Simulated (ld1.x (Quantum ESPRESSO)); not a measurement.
How hard is this hydrogen (H) ultrasoft potential?

- Element: H
- Generator: ld1.x (Quantum ESPRESSO) 7.5
- Type: ultrasoft
- Functional: PW91
- Relativity: non-relativistic
- Frozen core: none
- Valence charge: 1
- Reference configuration: 1s1
- Partial waves: 1s (bound): rcut 0.70, rcutus 0.95 bohr; 1s channel at 0.05 Ry: rcut 0.70, rcutus 0.95 bohr; 2p channel at 0.4 Ry: rcut 0.60, rcutus 0.80 bohr; 2p channel at 1.35 Ry: rcut 0.60, rcutus 0.80 bohr
- Local potential: all-electron potential smoothed inside 0.90 bohr (lloc = -2)
- Core correction: none
- Augmentation charge: PSQ, inside the norm-conserving radii

The pseudo-atom Hamiltonian at the reference potential is diagonalised in spherical Bessel functions j_l(qr) that vanish at 20 bohr, with q² up to the cutoff. All-electron valence levels (Ry): 1s -0.4811.

Question: How do the lowest levels (Ry) of each channel move with the cutoff, and are there ghosts?

Answer:

```csv
cutoff (Ry),s #1,s #2,p #1,d #1,f #1,f #2,Σ f·Δε (mRy)
8,-0.4303,0.0167,0.0325,0.0809,0.1216,0.2657,50.8
10,-0.4440,0.0159,0.0325,0.0809,0.1216,0.2657,37.1
12,-0.4544,0.0153,0.0325,0.0809,0.1216,0.2657,26.7
15,-0.4622,0.0148,0.0325,0.0809,0.1216,0.2657,18.9
18,-0.4702,0.0143,0.0325,0.0809,0.1216,0.2657,10.8
21,-0.4738,0.0141,0.0325,0.0809,0.1216,0.2657,7.3
30,-0.4787,0.0138,0.0325,0.0809,0.1216,0.2657,2.4
35,-0.4799,0.0137,0.0325,0.0809,0.1216,0.2657,1.1
40,-0.4806,0.0137,0.0325,0.0809,0.1216,0.2657,0.5
45,-0.4808,0.0137,0.0325,0.0809,0.1216,0.2657,0.3
50,-0.4810,0.0137,0.0325,0.0809,0.1216,0.2657,0.1
400,-0.4811,0.0137,0.0325,0.0809,0.1216,0.2657,0.0
```

Result: no extra level below or beside the all-electron valence levels (s, p, d, f tested); 10 mRy is reached at 21 Ry and 1 mRy at 40 Ry.

The calculation behind this needed 0.32 s of wall time on one thread (processor not recorded).
